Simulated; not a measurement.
Results of a calculation; reference values are marked as such.
The thorium ion Th3+, 87 electrons, occupied as [Rn] 5f1.

Code: a radial shooting solver on a logarithmic mesh with Libxc functionals. Model: Dirac Kohn-Sham, PBE, spin-unpolarised, spherical densities, finite nucleus; open shells are shared between the two j in proportion to 2j + 1; Fermi nuclear charge, rms radius 5.7848 fm.

Energy parts (eV):
| part | energy |
|---|---|
| total | -721667.72 |
| kinetic | 872672.95 |
| electron-nucleus | -1850433.28 |
| Hartree | 268581.15 |
| exchange-correlation | -12488.54 |

Orbitals (lengths in bohr, moments of r in powers of bohr):
orbital,occ.,eigenvalue (eV),<r^2>
1s1/2,2,-109682.5,0.0002787
2s1/2,2,-20333.14,0.004121
2p1/2,2,-19611.21,0.002849
2p3/2,4,-16178.60,0.004017
3s1/2,2,-5108.228,0.02664
3p1/2,2,-4776.184,0.02397
3p3/2,4,-3990.022,0.03013
3d3/2,4,-3453.183,0.02267
3d5/2,6,-3291.812,0.02432
4s1/2,2,-1297.143,0.1243
4p1/2,2,-1147.797,0.1243
4p3/2,4,-945.2123,0.1525
4d3/2,4,-704.2857,0.1530
4d5/2,6,-666.8036,0.1621
4f5/2,6,-350.7962,0.1589
4f7/2,8,-341.2420,0.1635
5s1/2,2,-299.1720,0.5458
5p1/2,2,-242.2417,0.5974
5p3/2,4,-195.9305,0.7342
5d3/2,4,-112.4278,0.9550
5d5/2,6,-105.6461,1.016
6s1/2,2,-64.7724,2.669
6p1/2,2,-48.5309,3.325
6p3/2,4,-40.7953,4.172
5f5/2,0.428571,-22.8840,2.984
5f7/2,0.571429,-22.2499,3.127
6d3/2,0,-21.8571,7.744
6d5/2,0,-21.1346,8.219
7s1/2,0,-20.8973,12.90
7p1/2,0,-16.6282,16.79
7p3/2,0,-15.0288,19.90

The highest occupied level is 5f7/2 at -22.250 eV. The density falls to 0.001 e/bohr^3 at r = 3.68 bohr. For comparison, the ionisation energy in NIST's Atomic Spectra Database is 28.65 eV (measured). In exact Kohn-Sham theory the highest level is minus the ionisation energy, but local and semilocal functionals leave it too shallow, through self-interaction and a potential that decays too fast; potentials with the right tail come closer.

Beside tabulated values, note that spin-unpolarised runs miss the spin-polarisation part of the exchange energy of open shells.

The run behind this took 0.24 s of wall time on one thread (processor not recorded).
